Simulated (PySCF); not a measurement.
## Adding and removing an electron: AtO

PBE0; At def2-SVPD with ECP60, O def2-SVPD; scalar-relativistic core potentials (PySCF 2.14). Neutral (UKS): doublet (π ↑), Re = 2.024 Å, ωe = 610 cm⁻¹, De = 2.05 eV, HOMO -7.16 eV, LUMO -4.31 eV.

AtO⁻ (UKS): singlet (closed shell), Re = 2.077 Å, ωe = 559 cm⁻¹. The energies at the minima are -337.47949 hartree for AtO and -337.56540 for AtO⁻.

Q: Work out the adiabatic electron affinity, without and with harmonic zero-point energies (1 hartree = 27.2114 eV, 1 eV = 8065.5 cm⁻¹), and the change of the bond length.

A: At PBE0: 0.08591 hartree = 2.338 eV between the minima; the zero-point term (610.0 − 559.0)/2 cm⁻¹ = +0.003 eV makes it 2.341 eV. Re changes by +5.3 pm against the neutral. The electron enters a π orbital, and the longer bond of the ion fits an antibonding orbital, or a change in how ionic the bond is.

These are scalar-relativistic numbers at best; spin–orbit coupling would shift them, the dissociation energy most. States were picked by a PBE0 search and need not be the measured ground states.
